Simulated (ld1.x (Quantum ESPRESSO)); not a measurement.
Re (Z = 75) TM: all-electron and pseudo phase curves

* Element: rhenium (Re)
* Generator: ld1.x (Quantum ESPRESSO) 7.5
* Type: norm-conserving Troullier–Martins (Kleinman–Bylander form)
* Functional: LDA (PZ)
* Relativity: fully relativistic
* Frozen core: [Xe] 4f14
* Valence charge: 7
* Reference configuration: 5d5 6s1.5 6p0 (charge +0.5)
* Partial waves: 6p (bound, empty): rc 3.66 bohr; 5d (bound): rc 2.65 bohr; 6s (bound): rc 2.05 bohr
* Local potential: the s channel
* Core correction: a·sin(br)/r model core inside 1.15 bohr

Open shells are filled in proportion to 2j + 1 (rel_dist='average').

The phase is arctan(r·u′/u) with u = r·R(r), unwrapped; energies in Ry, scanned from -3 to 5 Ry. A pole is an energy at which the radial function vanishes at the test radius. The pseudo phase is shifted by a multiple of π to meet the all-electron one at the reference energy, and phase errors are pseudo minus all-electron; the curves can meet again beyond the range given. Levels narrower than the energy grid can be missing from the lists of poles.

```json
{"channel": "s", "radius (bohr)": "3.96", "reference energy (Ry)": "-0.70", "poles, all-electron": "-0.36, 3.02", "poles, pseudo": "-0.36, 1.95, 4.34", "unbroken range about the reference energy with phases within 0.05 rad": "below 0.5", "phase error 1 Ry above the reference energy (rad)": "-0.020"}
{"channel": "p1/2", "radius (bohr)": "3.96", "reference energy (Ry)": "-0.35", "poles, all-electron": "0.28, 3.81", "poles, pseudo": "0.27, 3.60", "unbroken range about the reference energy with phases within 0.05 rad": "below 1.3", "phase error 1 Ry above the reference energy (rad)": "-0.008"}
{"channel": "p3/2", "radius (bohr)": "3.96", "reference energy (Ry)": "-0.29", "poles, all-electron": "0.49, 4.19", "poles, pseudo": "0.47, 3.56", "unbroken range about the reference energy with phases within 0.05 rad": "below 1.3", "phase error 1 Ry above the reference energy (rad)": "-0.011"}
{"channel": "d3/2", "radius (bohr)": "3.96", "reference energy (Ry)": "-0.72", "poles, all-electron": "-0.67, 1.82", "poles, pseudo": "-0.67, 1.98", "unbroken range about the reference energy with phases within 0.05 rad": "below 0.3", "phase error 1 Ry above the reference energy (rad)": "+0.047"}
{"channel": "d5/2", "radius (bohr)": "3.96", "reference energy (Ry)": "-0.65", "poles, all-electron": "-0.59, 1.89", "poles, pseudo": "-0.59, 2.04", "unbroken range about the reference energy with phases within 0.05 rad": "below 0.3", "phase error 1 Ry above the reference energy (rad)": "+0.050"}
```

Phases in the d5/2 channel:

```json
{"E (Ry)": "-3.00", "all-electron": "1.419", "pseudo": "1.419"}
{"E (Ry)": "-2.52", "all-electron": "1.404", "pseudo": "1.404"}
{"E (Ry)": "-2.04", "all-electron": "1.382", "pseudo": "1.382"}
{"E (Ry)": "-1.56", "all-electron": "1.348", "pseudo": "1.348"}
{"E (Ry)": "-1.08", "all-electron": "1.270", "pseudo": "1.271"}
{"E (Ry)": "-0.60", "all-electron": "-1.538", "pseudo": "-1.538"}
{"E (Ry)": "-0.12", "all-electron": "-1.914", "pseudo": "-1.909"}
{"E (Ry)": "0.36", "all-electron": "-2.454", "pseudo": "-2.398"}
{"E (Ry)": "0.84", "all-electron": "-4.198", "pseudo": "-4.119"}
{"E (Ry)": "1.32", "all-electron": "-4.577", "pseudo": "-4.548"}
{"E (Ry)": "1.80", "all-electron": "-4.697", "pseudo": "-4.673"}
{"E (Ry)": "2.28", "all-electron": "-4.775", "pseudo": "-4.745"}
{"E (Ry)": "2.76", "all-electron": "-4.862", "pseudo": "-4.809"}
{"E (Ry)": "3.24", "all-electron": "-5.051", "pseudo": "-4.897"}
{"E (Ry)": "3.72", "all-electron": "-6.380", "pseudo": "-5.113"}
{"E (Ry)": "4.20", "all-electron": "-7.558", "pseudo": "-6.501"}
{"E (Ry)": "4.68", "all-electron": "-7.725", "pseudo": "-7.532"}
```

Cost: the run behind this needed 2.2 s of wall time on one thread (processor not recorded).
